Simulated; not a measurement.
Saddle point of C2H8AlClO, singlet (C₂H₆AlCl ([CH3][Al]([CH3])[Cl]) + H₂O → CH₄AlClO ([CH3][Al]([OH])[Cl]) + CH₄; bonds formed: C2–H5; dative contacts that become bonds: Al1–O6; bonds broken: Al1–C2, H5–O6), PBE0-D4/def2-TZVP structure:

Al1  (0.362, -0.501, 0.094)
C2  (0.103, 1.572, 0.388)
C3  (-1.290, -1.509, 0.136)
Cl4  (2.046, -1.188, 1.200)
H5  (0.728, 0.998, -0.820)
O6  (0.988, 0.085, -1.554)
H7  (0.748, 2.440, 0.211)
H8  (0.192, 1.408, 1.472)
H9  (-0.926, 1.866, 0.175)
H10  (-1.122, -2.544, -0.178)
H11  (-1.710, -1.545, 1.145)
H12  (-2.045, -1.078, -0.526)
H13  (1.927, -0.004, -1.744)
(Å)

Energies are electronic, without zero-point energy. Barriers and step energies count from the start structure reached by relaxing down the imaginary mode; all methods use the PBE0-D4 structures, on which another method's saddle can fall below an end. Basis: def2-TZVPP, with def2-QZVPP for the basis limit; cores frozen in the correlated methods. B3LYP uses VWN-RPA correlation. Extrapolation: Hartree–Fock as exp(−7.88 √X), correlation as X^−2.97.

```tsv
method	barrier (eV)	step energy (eV)
SPW92	0.441	-0.489
PBE-D4	0.612	-0.652
BLYP-D4	0.712	-0.794
r2SCAN-D4	?	-0.680
B97M-V	0.839	-0.717
PBE0-D4	?	-0.614
B3LYP-D4	0.802	-0.752
r2SCAN0-D4	0.769	-0.645
BHLYP-D4	0.959	-0.726
CAM-B3LYP-D4	0.822	-0.721
wB97X-V	0.840	-0.672
wB97M-V	0.844	-0.655
B2PLYP	0.830	-0.752
PBE-QIDH	0.820	-0.624
RPA on PBE	?	-0.702
HF	1.293	-0.814
MP2	0.804	-0.698
CCSD	0.946	-0.697
CCSD(T)	0.874	-0.682
```

Fill in the withheld barriers. (An estimate is asked for; the value comes from the calculation.)

The calculation gives: r2SCAN-D4 0.667; PBE0-D4 0.740; RPA on PBE 0.858 eV. Each is the energy of the saddle less that of the start structure, by the same method.

For comparison, the barrier by CCSD(T) at an estimated basis limit (MP2 extrapolated from triple and quadruple zeta, plus CCSD(T) − MP2 in triple zeta) is 0.871 eV.

T1 diagnostic: at most 0.010.

The step is the kind of ligand exchange by which a precursor binds to a hydroxyl group, or is hydrolysed, in atomic layer deposition of oxides.

Labels in which every atom is bracketed show which atoms are joined, not bond orders.

For scale, one of the runs: CCSD(T)/def2-TZVPP, 289 basis functions, launched by `dft run in.yaml --threads 8 --pin off --events-out ev --progress --plain --max-ram 19148MiB`. Hardware: 8 CPU threads of an Arm Neoverse V1, shared host. Wall time 2.3 min; peak host memory 8.8 GiB.
